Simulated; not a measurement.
Consider the ligand exchange at a B–O bond: `COB(S)OC` + NH₃ → `COB(N)S` + CH₃OH.

Computed with an electronic-structure code on PBE0-D4/def2-TZVP structures; ΔE is electronic, products minus reactants. CBS: MP2 limit from def2 TZ/QZ plus the TZ coupled-cluster correction, frozen cores. This one scheme is used for every species. DFT in def2-TZVPP. B3LYP here is the variant with VWN-RPA as its local correlation; programs differ in this. Each species was taken in one conformer, which may not be the lowest.

| level | ΔE (kJ/mol) |
| --- | --- |
| ωB97X-V | 35.0 |
| B3LYP | 32.1 |

Task: What does CCSD(T)/CBS give? (Estimate.)

Result: Computed: +36.1 kJ/mol. The listed levels differ from it by -1.1, -4.0 kJ/mol.

Largest T1 diagnostic among the species: 0.012.

CCSD(T)/CBS has its own doubt, a few kJ/mol and more with outer-core shells, so smaller differences from it don't rank the levels.

Wall-clock times of runs on species here: PBE0-D4/def2-TZVP relaxation (4 runs), 2.4 to 59 s each. They ran on 2 to 4 threads of AMD EPYC 7R13 or Arm Neoverse V1 (where recorded), plus one NVIDIA H100 GPU for one of the runs. Some shared hosts and GPUs; development build.
